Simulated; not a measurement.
Isolated molecules relaxed with PBE0-D4/def2-TZVP; ΔE leaves out vibrations. CCSD(T)/CBS adds triple-zeta CCSD(T) − MP2 to the extrapolated MP2 energy (def2 sets, frozen cores). Functionals use def2-TZVPP. Elements past krypton have def2 core potentials. For Zr outer-core shells are correlated without core-valence functions, which leaves a few kJ/mol of doubt a bond. One conformer a species, not always the lowest.

Reaction (formal exchange of groups at a C–O bond): `C[O][Zr]([CH3])([NH2])[OH]` + `[F][Al]([F])[SiH3]` → `C[SiH2][Al]([F])[F]` + `[CH3][Zr]([NH2])([OH])[OH]`

`C[O][Zr]([CH3])([NH2])[OH]`:

Cartesian coordinates in Å:
```
C -0.199 2.675 -0.469
O -0.220 1.300 -0.288
Zr -0.249 -0.617 -0.228
C 1.717 -1.173 0.696
N -1.684 -1.250 1.076
O -0.358 -1.610 -1.880
H -1.208 3.092 -0.380
H 0.437 3.151 0.285
H 0.192 2.934 -1.459
H 1.846 -0.706 1.679
H 1.805 -2.256 0.833
H 2.554 -0.850 0.065
H -2.061 -0.717 1.848
H -2.177 -2.131 1.025
H -0.395 -1.844 -2.803
```

`[F][Al]([F])[SiH3]`:

Z-matrix (Å, degrees):
```
Si
Al 1 2.431
H 1 1.488 2 109.6
H 1 1.486 2 111.0 3 -120.5
H 1 1.488 2 109.7 3 118.9
F 2 1.644 1 120.8 3 -59.9
F 2 1.643 1 122.2 3 120.1
```

`C[SiH2][Al]([F])[F]`:

Z-matrix (Å, degrees):
```
C
Si 1 1.877
H 1 1.092 2 110.9
H 1 1.092 2 110.9 3 119.9
H 1 1.092 2 110.4 3 -120.1
Al 2 2.436 1 112.5 3 -59.7
H 2 1.491 1 110.6 3 61.1
H 2 1.491 1 110.6 3 179.3
F 6 1.645 2 122.3 1 -178.1
F 6 1.647 2 121.3 1 2.0
```

`[CH3][Zr]([NH2])([OH])[OH]`:

Cartesian coordinates in Å:
```
C 0.293 -1.681 0.560
Zr 0.160 0.395 -0.269
N -1.585 1.159 0.451
O 1.654 1.340 0.496
O 0.038 0.167 -2.178
H -0.553 -2.298 0.237
H 1.212 -2.180 0.227
H 0.298 -1.676 1.655
H -2.483 1.115 -0.011
H -1.688 1.695 1.302
H 2.468 1.810 0.647
H 0.188 0.154 -3.118
```

```csv
level,ΔE (kJ/mol)
PBE-D4,-82.0
ωB97X-V,-80.6
B2PLYP,-79.4
PBE0,-83.5
CCSD/def2-TZVPP,-79.6
CCSD(T)/def2-TZVPP,-79.7
HF/def2-QZVPP,-70.3
HF/CBS(def2),-70.3
```

(1) What does CCSD(T)/CBS give? (Best estimate.)

Largest T1 diagnostic among the species: 0.016.

## Answers

(1) The program gave: -85.9 kJ/mol. The listed levels differ from it by 3.9, 5.3, 6.5, 2.4, 6.3, 6.2, 15.6, 15.6 kJ/mol.

In def2-TZVPP, CCSD(T) changes the Hartree–Fock value by −9.1 kJ/mol (the triples alone add −0.0 kJ/mol) and MP2 changes it by −16.3 kJ/mol.

CCSD(T)/CBS has its own doubt, a few kJ/mol and more with outer-core shells, so smaller differences from it don't rank the levels.

Wall-clock times of runs on species here (7 to 15 atoms): PBE-D4/def2-TZVPP single point (4 runs), 2.1 to 2.9 s each on 2 to 4 threads, plus one NVIDIA H100 GPU for 2 of the runs; wB97X-V/def2-TZVPP single point (4 runs), 2.6 to 8 s each on 2 to 4 threads, plus one NVIDIA H100 GPU for 2 of the runs; PBE0-D4/def2-TZVP relaxation (4 runs), 18 to 74 s each on 2 to 4 threads, plus one NVIDIA H100 GPU for 2 of the runs; PBE0-D4/def2-TZVP vibrational analysis (3 runs), 77 s to 4.1 min each on 2 threads, plus one NVIDIA H100 GPU for 2 of the runs. They ran on AMD EPYC 7R13 or Arm Neoverse V1 (where recorded). Some hosts and some GPUs were shared, so the times are rough. The program was a development build.
